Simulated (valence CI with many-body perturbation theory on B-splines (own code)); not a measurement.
## Fl31+: calculated level list

Method: relativistic CI+MBPT: five valence electrons over a frozen Dirac-Fock core [Xe] 4f14 5d10, radial functions for each j: 7 s, 7 p, 7 d, 7 f, 4 g, 2 h, with the one-electron correlation potential Σ1, the two-electron term Σ2, the three-electron term Σ3, Breit, model QED; selected CI, second order for the rest, scaled by the run's own slope (own B-spline code, finite nucleus).

No measured spectrum was set against this ion. As an estimate, large intervals hold to a few tenths of a per cent, small ones and those within an open d or f shell to about a per cent. Among the levels kept, up to 1100 cm⁻¹ of a level comes from second order outside the variational space, and about a tenth of that is noise between levels of different J, which matters for small intervals. The start configuration was taken from a lighter ion of the sequence.

Levels 181 to 211 of 211, with energies above the lowest level, (5f5/2^5) J=5/2. "Leading %" is the weight of the configuration and term that name the level; weights of strongly mixed levels are sums over their largest components and can fall short. In the jj column 3d3/2^4 stands for four electrons in 3d with j = 3/2.

```csv
No.,Configuration,Term,J,E (eV),Leading %,Leading jj,Second component,g
181,5f5,2H°,9/2,31.212,33,5f5/2^2 5f7/2^3 (69 %),24 % 5f5 4F°,1.061
182,5f5,4F°,5/2,31.222,26,5f5/2^2 5f7/2^3 (60 %),18 % 5f5 2F°,1.079
183,5f3 6s2,4F°,3/2,31.284,17,5f5/2^2 5f7/2^3 (50 %),17 % 5f5 2D°,1.163
184,5f4 6s,2I,11/2,31.338,36,5f5/2^2 5f7/2^2 6s (90 %),22 % 5f4 6s 4I,1.027
185,5f5,2O°,23/2,31.424,100,5f5/2^2 5f7/2^3 (100 %),,1.040
186,5f4 6s,6D,7/2,31.651,22,5f5/2^2 5f7/2^2 6s (86 %),15 % 5f4 6s 4F,1.151
187,5f5,2F°,7/2,31.685,38,5f5/2^2 5f7/2^3 (65 %),14 % 5f3 6s2 2G°,1.033
188,5f5,4I°,13/2,31.708,54,5f5/2^2 5f7/2^3 (92 %),20 % 5f5 2I°,1.076
189,5f4 6s,4H,11/2,31.760,22,5f5/2^2 5f7/2^2 6s (66 %),18 % 5f4 6s 2I,1.146
190,5f4 6s,2K,13/2,31.805,32,5f5/2^2 5f7/2^2 6s (89 %),19 % 5f4 6s 2I,1.076
191,5f5,2F°,7/2,31.862,24,5f5/2^2 5f7/2^3 (67 %),21 % 5f5 4F°,1.052
192,5f5,4F°,5/2,31.896,19,5f5/2^2 5f7/2^3 (78 %),17 % 5f5 2D°,1.131
193,5f5,2G°,9/2,32.071,35,5f5/2^2 5f7/2^3 (55 %),23 % 5f5 2H°,1.055
194,5f4 6s,6D,5/2,32.155,29,5f5/2^2 5f7/2^2 6s (77 %),20 % 5f4 6s 2D,1.326
195,5f4 6s,2N,19/2,32.340,57,5f5/2^2 5f7/2^2 6s (97 %),33 % 5f4 6s 2M,0.997
196,5f5,2I°,11/2,32.385,25,5f5/2^2 5f7/2^3 (81 %),23 % 5f5 2H°,1.037
197,5f5,2P°,3/2,32.411,32,5f5/2^2 5f7/2^3 (86 %),31 % 5f5 4F°,1.018
198,5f4 6s,4G,7/2,32.441,40,5f5/2^2 5f7/2^2 6s (94 %),17 % 5f4 6s 4F,1.004
199,5f4 6s,2H,11/2,32.450,34,5f5/2^2 5f7/2^2 6s (91 %),20 % 5f4 6s 4G,1.093
200,5f3 6s2,2L°,15/2,32.484,36,5f5/2^2 5f7/2 6s^2 (72 %),30 % 5f3 6s2 2K°,1.023
201,5f4 6s,4G,9/2,32.511,35,5f5/2^2 5f7/2^2 6s (93 %),14 % 5f4 6s 4I,1.042
202,5f3 6s2,4G°,7/2,32.545,37,5f5/2^2 5f7/2 6s^2 (64 %),14 % 5f3 6s2 4F°,1.028
203,5f5,2L°,17/2,32.724,88,5f5/2^2 5f7/2^3 (94 %),5 % 5f5 4L°,1.052
204,5f5,4I°,9/2,32.728,30,5f5/2^2 5f7/2^3 (69 %),18 % 5f5 2H°,0.983
205,5f5,4H°,13/2,32.728,36,5f5/2^2 5f7/2^3 (89 %),29 % 5f5 4K°,1.085
206,5f5,2I°,11/2,32.809,41,5f5/2^2 5f7/2^3 (87 %),29 % 5f5 2H°,1.030
207,5f5,2G°,7/2,32.885,31,5f5/2^2 5f7/2^3 (56 %),22 % 5f5 2F°,1.062
208,5f4 6s,4K,11/2,32.915,36,5f5/2^2 5f7/2^2 6s (96 %),24 % 5f4 6s 4G,1.011
209,5f4 6s,2F,7/2,32.997,22,5f5/2^2 5f7/2^2 6s (88 %),20 % 5f4 6s 4H,1.126
210,5f4 6s,4G,9/2,33.047,18,5f5/2^2 5f7/2^2 6s (88 %),18 % 5f4 6s 4I,1.052
211,5f4 6s,4G,5/2,33.084,47,5f5/2^2 5f7/2^2 6s (89 %),22 % 5f4 6s 2F,0.812
```

Where two levels of one J and parity lie close, their mixing, g and order are uncertain.

Cost: the calculation behind this took 20 min (wall time) on one thread of Intel Xeon at 2.3 GHz. The host was shared with other jobs.
